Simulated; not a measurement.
Born–Oppenheimer molecular dynamics of Cl₂GeH₄S (8 atoms, charge 0, multiplicity 1). It starts at the highest image of a converged band. Of that band: Neighbouring images differ by up to 2.0 eV, so the band resolves the path poorly. A vibrational analysis at the climbing image gives one clearly imaginary mode, 1414i cm⁻¹: a first-order saddle point.

Theory: RKS PBE0-D4/def2-SVP.

```
ensemble                      : NVE (velocity Verlet)
time step                     : 0.5 fs
steps asked                   : 200
starting velocities drawn for : 300 K
seed                          : 10027
```

Frames 0.5 fs apart, positions in Å, forces in eV/Å.

Velocities at 30.0 fs (Å/ps):

```
Ge 2.15 4.85 -0.40
H -75.94 -20.67 60.22
Cl 0.26 -0.41 -1.03
Cl -0.14 -2.86 0.12
H -3.94 27.48 32.71
S -0.37 -7.69 -3.58
H 5.18 28.89 17.41
H -72.92 -25.56 64.52
```

```xyz
8
Properties=species:S:1:pos:R:3:forces:R:3 time_fs=30.0 energy_less_start_eV=-1.210 T=1861
Ge 0.323 0.170 -0.049 1.47 2.89 1.32
H -1.531 0.072 2.510 -0.77 -0.64 0.19
Cl 2.327 -0.422 -0.569 -0.31 -0.67 -0.63
Cl -0.844 1.462 -1.344 0.24 -0.70 -0.08
H -0.524 -0.950 0.557 0.11 -0.03 -0.16
S 1.282 2.175 1.145 -1.18 -1.36 -0.33
H 2.180 1.627 2.011 -0.25 -0.23 -0.31
H -0.987 0.558 2.416 0.69 0.74 0.00
8
Properties=species:S:1:pos:R:3:forces:R:3 time_fs=30.5 energy_less_start_eV=-1.225 T=1880
Ge 0.324 0.172 -0.049 1.49 2.86 1.38
H -1.570 0.061 2.540 -0.72 -0.59 0.17
Cl 2.327 -0.422 -0.570 -0.32 -0.68 -0.64
Cl -0.844 1.460 -1.344 0.23 -0.68 -0.09
H -0.526 -0.937 0.573 0.11 -0.04 -0.17
S 1.281 2.171 1.143 -1.17 -1.30 -0.32
H 2.183 1.641 2.019 -0.27 -0.26 -0.33
H -1.023 0.546 2.448 0.65 0.69 0.00
8
Properties=species:S:1:pos:R:3:forces:R:3 time_fs=31.0 energy_less_start_eV=-1.243 T=1902
Ge 0.325 0.175 -0.049 1.50 2.84 1.43
H -1.611 0.048 2.571 -0.53 -0.43 0.13
Cl 2.327 -0.422 -0.570 -0.32 -0.69 -0.65
Cl -0.844 1.459 -1.344 0.23 -0.67 -0.10
H -0.528 -0.923 0.589 0.11 -0.05 -0.18
S 1.281 2.167 1.141 -1.17 -1.23 -0.30
H 2.184 1.655 2.026 -0.29 -0.29 -0.35
H -1.057 0.536 2.480 0.47 0.52 0.02
8
Properties=species:S:1:pos:R:3:forces:R:3 time_fs=31.5 energy_less_start_eV=-1.260 T=1924
Ge 0.326 0.177 -0.049 1.51 2.81 1.48
H -1.653 0.035 2.602 -0.25 -0.19 0.08
Cl 2.327 -0.422 -0.571 -0.33 -0.70 -0.65
Cl -0.844 1.457 -1.344 0.22 -0.65 -0.11
H -0.529 -0.910 0.604 0.12 -0.06 -0.19
S 1.281 2.163 1.139 -1.18 -1.15 -0.30
H 2.185 1.668 2.033 -0.30 -0.32 -0.36
H -1.090 0.527 2.513 0.21 0.28 0.05
8
Properties=species:S:1:pos:R:3:forces:R:3 time_fs=32.0 energy_less_start_eV=-1.272 T=1940
Ge 0.328 0.180 -0.049 1.52 2.77 1.53
H -1.695 0.021 2.633 0.05 0.07 0.03
Cl 2.327 -0.423 -0.572 -0.34 -0.71 -0.66
Cl -0.844 1.456 -1.344 0.22 -0.64 -0.12
H -0.530 -0.896 0.619 0.12 -0.07 -0.20
S 1.280 2.159 1.137 -1.18 -1.07 -0.30
H 2.185 1.680 2.039 -0.30 -0.36 -0.36
H -1.122 0.518 2.545 -0.09 0.01 0.09
8
Properties=species:S:1:pos:R:3:forces:R:3 time_fs=32.5 energy_less_start_eV=-1.281 T=1952
Ge 0.329 0.183 -0.049 1.53 2.74 1.58
H -1.738 0.007 2.664 0.32 0.30 -0.01
Cl 2.327 -0.423 -0.572 -0.34 -0.72 -0.66
Cl -0.844 1.454 -1.344 0.21 -0.62 -0.14
H -0.531 -0.883 0.633 0.12 -0.08 -0.21
S 1.280 2.155 1.135 -1.20 -0.99 -0.31
H 2.185 1.691 2.044 -0.29 -0.40 -0.36
H -1.155 0.510 2.578 -0.35 -0.23 0.12
8
Properties=species:S:1:pos:R:3:forces:R:3 time_fs=33.0 energy_less_start_eV=-1.287 T=1960
Ge 0.330 0.186 -0.049 1.53 2.70 1.63
H -1.779 -0.006 2.696 0.53 0.48 -0.05
Cl 2.327 -0.424 -0.573 -0.34 -0.73 -0.67
Cl -0.844 1.452 -1.344 0.20 -0.60 -0.15
H -0.531 -0.870 0.647 0.12 -0.09 -0.22
S 1.279 2.150 1.133 -1.22 -0.91 -0.33
H 2.184 1.701 2.048 -0.27 -0.44 -0.34
H -1.188 0.501 2.611 -0.55 -0.40 0.14
8
Properties=species:S:1:pos:R:3:forces:R:3 time_fs=33.5 energy_less_start_eV=-1.294 T=1969
Ge 0.332 0.189 -0.049 1.54 2.66 1.67
H -1.819 -0.018 2.727 0.66 0.58 -0.07
Cl 2.327 -0.424 -0.574 -0.35 -0.74 -0.68
Cl -0.844 1.450 -1.344 0.20 -0.58 -0.16
H -0.531 -0.857 0.660 0.12 -0.10 -0.23
S 1.278 2.146 1.131 -1.25 -0.82 -0.35
H 2.182 1.711 2.051 -0.25 -0.48 -0.32
H -1.223 0.491 2.644 -0.67 -0.51 0.14
8
Properties=species:S:1:pos:R:3:forces:R:3 time_fs=34.0 energy_less_start_eV=-1.305 T=1983
Ge 0.333 0.192 -0.049 1.54 2.62 1.71
H -1.858 -0.029 2.758 0.69 0.60 -0.07
Cl 2.327 -0.425 -0.575 -0.35 -0.75 -0.68
Cl -0.844 1.449 -1.344 0.19 -0.57 -0.18
H -0.531 -0.845 0.673 0.12 -0.11 -0.24
S 1.277 2.142 1.130 -1.28 -0.73 -0.38
H 2.179 1.719 2.054 -0.22 -0.52 -0.29
H -1.260 0.480 2.677 -0.70 -0.54 0.13
8
Properties=species:S:1:pos:R:3:forces:R:3 time_fs=34.5 energy_less_start_eV=-1.319 T=2001
Ge 0.335 0.195 -0.049 1.55 2.58 1.75
H -1.895 -0.038 2.789 0.63 0.54 -0.06
Cl 2.327 -0.425 -0.576 -0.35 -0.76 -0.68
Cl -0.844 1.447 -1.344 0.18 -0.55 -0.20
H -0.531 -0.833 0.685 0.12 -0.12 -0.25
S 1.276 2.137 1.128 -1.31 -0.64 -0.42
H 2.177 1.726 2.056 -0.18 -0.56 -0.26
H -1.298 0.468 2.711 -0.63 -0.48 0.12
8
Properties=species:S:1:pos:R:3:forces:R:3 time_fs=35.0 energy_less_start_eV=-1.337 T=2023
Ge 0.336 0.199 -0.048 1.55 2.53 1.78
H -1.931 -0.046 2.819 0.47 0.40 -0.04
Cl 2.327 -0.426 -0.577 -0.35 -0.77 -0.69
Cl -0.844 1.445 -1.344 0.17 -0.53 -0.21
H -0.530 -0.821 0.697 0.12 -0.13 -0.25
S 1.275 2.132 1.125 -1.34 -0.56 -0.45
H 2.173 1.731 2.057 -0.14 -0.60 -0.22
H -1.337 0.455 2.746 -0.47 -0.35 0.09
8
Properties=species:S:1:pos:R:3:forces:R:3 time_fs=35.5 energy_less_start_eV=-1.354 T=2046
Ge 0.338 0.202 -0.048 1.55 2.49 1.82
H -1.966 -0.053 2.850 0.23 0.20 -0.02
Cl 2.327 -0.427 -0.578 -0.35 -0.78 -0.69
Cl -0.844 1.443 -1.344 0.15 -0.51 -0.23
H -0.529 -0.809 0.708 0.12 -0.14 -0.26
S 1.274 2.128 1.123 -1.37 -0.47 -0.49
H 2.170 1.735 2.058 -0.10 -0.64 -0.18
H -1.378 0.440 2.780 -0.23 -0.15 0.05
```

Of the whole run (100 fs, mean temperature of the second half 2535 K): The conserved energy stayed within 0.075 meV per atom of its start (net change -0.032 meV per atom), so the integration is sound. The system heated up, since it started high on the potential surface and ran downhill. A run of 0.1 ps of so small a system gives no equilibrium averages. The orbitals stay closed-shell, which can raise the energy where a bond breaks towards radicals; this wasn't checked here.

Time of the run: 5.4 min on 2 threads of Intel(R) Xeon(R) 6975P-C (Granite Rapids), on a shared host, peak memory 0.28 GiB.
